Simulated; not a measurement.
Geometry optimisation, RKS B3LYP/STO-3G.

Input:

```yaml
crystal:
  periodic: [false, false, false]
  atoms:
    - { symbol: P, position_ang: [0.2399, 1.7019, -0.6918] }
    - { symbol: "N", position_ang: [-0.2525, 0.1171, -0.6246] }
    - { symbol: C, position_ang: [-0.9937, -0.3853, 0.4719] }
    - { symbol: Si, position_ang: [1.0431, -0.9414, -0.6442] }
    - { symbol: H, position_ang: [0.5787, 1.9486, 0.627] }
    - { symbol: H, position_ang: [-1.0935, 2.3403, -0.5522] }
    - { symbol: H, position_ang: [-1.09484, -0.17031, -1.16262] }
    - { symbol: H, position_ang: [-0.4718, -0.3066, 1.4677] }
    - { symbol: H, position_ang: [0.5942, -2.3305, -0.9276] }
    - { symbol: H, position_ang: [1.9028, -0.8727, 0.5365] }
basis:
  gaussian: { orbitals: STO-3G }
hamiltonian:
  xc: b3lyp
relax:
  f_tol: 0.02
  max_steps: 50
```

Command:

```bash
$ dft run input.yaml --threads 1 --pin off --max-ram 2048MiB --backend cpu --events-out ev --progress --plain --runs-dir out
```

**Question.** Where does it end, and by what steps?

**Answer.** The run converged. Limits of this set-up: minimal basis. After 24 steps the energy has fallen by 7.078 eV; H10 moved furthest, 2.66 Å. Parted: Si4–H10. Joined: C3–Si4, C3–H10.

```tsv
step	energy less start (eV)	largest force component (eV/Å)	accepted
0	0.0000	7.750	yes
1	-2.2675	3.997	yes
2	-3.2820	1.778	yes
3	-3.5212	0.862	yes
4	-3.5600	0.739	yes
5	-3.6397	0.250	yes
6	-3.7102	0.379	yes
7	-3.8312	0.836	yes
8	-4.0370	1.145	yes
9	-4.2434	0.910	yes
10	-4.3672	1.999	yes
11	-4.5362	0.762	yes
12	-4.6546	1.028	yes
13	-4.8099	1.190	yes
14	-4.9851	1.537	yes
15	-5.2386	2.798	yes
16	-5.7482	4.663	yes
17	-6.6190	1.892	yes
18	-7.0134	1.188	yes
19	-6.9720	0.917	no
20	-7.0697	0.147	yes
21	-7.0739	0.081	yes
22	-7.0761	0.100	yes
23	-7.0775	0.087	yes
24	-7.0780	0.017	yes
```

```xyz
10
Properties=species:S:1:pos:R:3
P -0.372 1.894 -0.846
N -0.103 0.103 -0.737
C 0.101 -0.609 0.627
Si 1.605 -0.846 -0.531
H 0.813 2.199 -0.140
H -1.151 1.990 0.335
H -0.842 -0.391 -1.296
H 0.133 0.137 1.436
H 0.976 -2.042 -1.160
H -0.707 -1.334 0.812
```

Run time: 61 s on 1 thread of Arm Neoverse V1 (shared host), peak memory 0.14 GiB.
